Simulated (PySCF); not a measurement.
C₃H₅GeNO, SMILES [O]1C=[N][Ge@H]1[CH]=C. Coordinates come from a PBE0-D3(BJ)/def2-SVP optimisation. The structure was generated by enumeration; whether it is a known compound was not checked. One conformer was computed; it need not be the lowest.

Question: Give the equilibrium geometry at PBE0-D3(BJ)/def2-SVP (PySCF confirms it by a frequency run) as Cartesian coordinates in Å. (An estimate is asked for; the answer gives what the named calculation found.)

Answer: This is not unique; one that fits is 
```xyz
11

C     -2.4025    -0.5444    -0.2210
C     -1.7131     0.5867    -0.0402
Ge     0.1751     0.5073     0.2945
N      1.3945     0.1584    -1.1001
C      1.4474    -1.0290    -0.6148
O      0.6905    -1.3054     0.4667
H     -1.9105    -1.5226    -0.1906
H     -3.4834    -0.5376    -0.3987
H     -2.2224     1.5569    -0.0612
H      0.6727     1.3796     1.4564
H      2.0635    -1.8555    -1.0062
```
Charge 0, spin multiplicity 1.
